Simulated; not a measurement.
A set of 12 reactions (substitution), with CCSD(T)/CBS values in kJ/mol:

```
                                                                            reaction     ΔE
                                            `N=C(N)BF` + H₂Te → `N=C(N)[TeH]` + `BF`   37.3
                                         `CNC(C)O` + `C=C(O)O` → `C=C(O)OC` + `CNCO`   56.4
                                 `CCOC(F)F` + `OC[SiH2]O` → `COC[SiH2]O` + `COC(F)F`   54.9
                                 `FCC[SiH3]` + `B[SiH2]O` → `B[SiH2]OC[SiH3]` + `CF`   76.5
                     `CC[CH2][ZnH]` + `O[CH2][ZnH]` → `CO[CH2][ZnH]` + `C[CH2][ZnH]`   32.3
                                  `FCS` + `[CH3][AlH][OH]` → `[CH3][AlH][O]CS` + H–F  -18.5
                        `F[CH](F)[InH2]` + `OC(F)(F)F` → `FC(F)OC(F)(F)F` + `[InH3]`    7.4
`COB(C)S` + `[NH]=[V]([NH2])([NH2])[NH2]` → `C[N]=[V]([NH2])([NH2])[NH2]` + `CB(O)S`  -46.1
                               `NC/C(F)=N/[SiH3]` + `OCF` → `NCOCF` + `F/C=N/[SiH3]`   42.0
                        `Cc1ccncc1C` + `[SH][Sn][Cl]` → `C[S][Sn][Cl]` + `Cc1ccncc1`   24.2
                               `COB(C)S` + `N[SiH](O)Cl` → `CO[SiH](N)Cl` + `CB(O)S`    9.5
                      `C[SiH](Cl)[SnH3]` + `COB(C)O` → `COB(C)OC` + `Cl[SiH2][SnH3]`  104.9
```

Gas-phase electronic energies from the program, PBE0-D4/def2-TZVP geometries. CCSD(T)/CBS adds triple-zeta CCSD(T) − MP2 to the extrapolated MP2 energy (def2 sets, frozen cores). This one scheme is used for every species. Double bonds are as drawn, so ΔE can hold a change between cis and trans. Functionals use def2-TZVPP. def2 core potentials past Kr. For In, Sn, Te, V outer-core shells are correlated without core-valence functions, which leaves a few kJ/mol of doubt a bond. Scalar relativity is left out up to krypton. One conformer a species, not always the lowest. Close contacts that the SMILES don't draw, and that count in the energies: S···Al 2.56 Å in `[CH3][AlH][O]CS`.

Give the mean, mean absolute and largest difference (level minus CCSD(T)/CBS, kJ/mol) for: PBE-D4, r2SCAN-D4, PBE0-D4, ωB97X-V, ωB97M-V, B2PLYP, PBE, HF/def2-TZVPP, SCS-MP2/def2-TZVPP, CCSD(T)/def2-TZVPP, HF/def2-QZVPP, SCS-MP2/def2-QZVPP, HF/CBS(def2), MP2/CBS(def2). (An estimate is asked.)

The program gave:
| level | mean | mean absolute | largest |
| --- | --- | --- | --- |
| PBE-D4 | -2.0 | 2.5 | -4.3 |
| r2SCAN-D4 | -1.4 | 2.0 | -9.8 |
| PBE0-D4 | -1.3 | 2.4 | -6.7 |
| ωB97X-V | -1.6 | 5.8 | -11.8 |
| ωB97M-V | 0.2 | 3.9 | -9.6 |
| B2PLYP | -2.2 | 4.8 | 14.2 |
| PBE | -1.3 | 3.6 | 7.3 |
| HF/def2-TZVPP | -3.6 | 12.9 | 30.2 |
| SCS-MP2/def2-TZVPP | -3.4 | 4.7 | -18.1 |
| CCSD(T)/def2-TZVPP | -1.4 | 2.8 | -8.9 |
| HF/def2-QZVPP | -3.7 | 13.1 | 30.7 |
| SCS-MP2/def2-QZVPP | -2.5 | 3.4 | -18.8 |
| HF/CBS(def2) | -3.7 | 13.1 | 30.7 |
| MP2/CBS(def2) | -0.7 | 6.4 | -27.8 |

The largest T1 diagnostic in the set is 0.032, for `[NH]=[V]([NH2])([NH2])[NH2]` (customary mark 0.02).

CCSD(T)/CBS is a level of theory with its own doubt, and the functionals carry their triple-zeta basis error, so these figures describe this set and don't rank the functionals.

Wall times of runs on species here (2 to 17 atoms): PBE-D4/def2-TZVPP single point (46 runs), 0.2 to 15 s each on 2 to 4 threads, plus one NVIDIA H100 GPU for 5 of the runs; r2SCAN-D4/def2-TZVPP single point (46 runs), 0.5 to 13 s each on 2 to 4 threads, plus one NVIDIA H100 GPU for 5 of the runs; B97M-V/def2-TZVPP single point (38 runs), 0.45 to 22 s each on 2 to 4 threads, plus one NVIDIA H100 GPU for 3 of the runs; wB97M-V/def2-TZVPP single point (46 runs), 0.55 to 33 s each on 2 to 4 threads, plus one NVIDIA H100 GPU for 5 of the runs; PBE0-D4/def2-TZVP relaxation (46 runs), 0.76 s to 3.6 min each on 2 to 4 threads, plus one NVIDIA H100 GPU for 8 of the runs; PBE0-D4/def2-TZVP vibrational analysis (36 runs), 1.2 s to 3.3 min each on 2 to 4 threads, plus one NVIDIA H100 GPU for 4 of the runs. They ran on various AMD EPYC, Arm Neoverse and Intel Xeon processors (where recorded). Some hosts and some GPUs were shared with other jobs. The program was a development build.
